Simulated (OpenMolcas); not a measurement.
A calculation on Th IV.

| Item | Value |
| --- | --- |
| Program | OpenMolcas 26.06 |
| Method | SS-RASPT2, IPEA 0.25 Eh, imaginary shift 0.1 Eh (closed shells correlated: 6s 6p) |
| Basis | ANO-RCC-VTZP [9s8p6d4f2g1h] |
| Scalar Hamiltonian | DKH2, point nucleus |
| Active space | 1 electron in 12 orbitals (RAS2 5f; RAS3 6d, at most 1 electron) |
| State averaging | 2S+1 = 2 odd, 7 roots; 2S+1 = 2 even, 5 roots |
| Spin-orbit coupling | RASSI with atomic mean-field integrals over the reference wave functions, term energies averaged over their components |

Which level of the active space comes out lowest?

6d ²D_3/2, with 100 % of that term.

How high does 5f ²F°_7/2 lie?

14650 cm⁻¹ above the lowest level.

How high does 6d ²D_5/2 lie?

5450 cm⁻¹ above the lowest level.

How high does 5f ²F°_5/2 lie?

12000 cm⁻¹ above the lowest level.

CASPT2 does not keep the components of a term degenerate, so their means are used; among the terms shown or strongly mixed into the levels shown the widest spread is 150 cm-1 (5f ²F°). The lowest computed level is not the ground level that NIST lists (2F*5/2). With one active electron, CASPT2 adds the correlation within the correlated inactive shells and between them and that electron, and leaves the splitting within a term as the reference gives it. Levels of configurations outside the active space are missing.

° marks odd parity.

Cost: the OpenMolcas run behind this took 27 s of wall time on one thread (processor not recorded). Command: `OMP_NUM_THREADS=1 MOLCAS_MEM=2252 MOLCAS_PROJECT=a pymolcas a.inp > a.log`.
